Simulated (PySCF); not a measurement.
Electron correlation in At(3+) (astatine, charge +3)

[Xe] 4f14 5d10 6s2 6p2, high-spin 3P determinant. All numbers are calculated (PySCF 2.14, scalar relativity by spin-free X2C-1e, in x2c-TZVPPall (11s7p6d3f, 83 functions)). Frozen: [Kr] 4d10 4f14; 22 electrons correlated.

MP2 pair energies summed by pair of shells (mhartree):

| pair | energy | share (%) |
| --- | --- | --- |
| 5d-5d | -244.22 | 46.0 |
| 5d-6s | -78.93 | 14.9 |
| 5p-5d | -62.17 | 11.7 |
| 5d-6p | -46.34 | 8.7 |
| 6s-6p | -24.52 | 4.6 |
| 5p-5p | -21.02 | 4.0 |
| 5s-5d | -14.55 | 2.7 |
| 6s-6s | -10.74 | 2.0 |
| 5p-6s | -9.83 | 1.9 |
| 5s-5p | -7.36 | 1.4 |
| 5p-6p | -4.34 | 0.8 |
| 6p-6p | -3.93 | 0.7 |
| 5s-5s | -1.81 | 0.3 |
| 5s-6s | -0.79 | 0.1 |
| 5s-6p | -0.40 | 0.1 |

Total MP2 correlation energy: -530.96 mhartree.

Same-spin part -195.19 and opposite-spin part -335.77 mhartree; SCS-MP2 scales them by 1/3 and 6/5 to -467.99 mhartree.

This basis was not built for core-valence correlation, so the inner-shell part is incomplete.

Spin-orbit coupling is strong in this species, so the high-spin LS determinant is a model state.
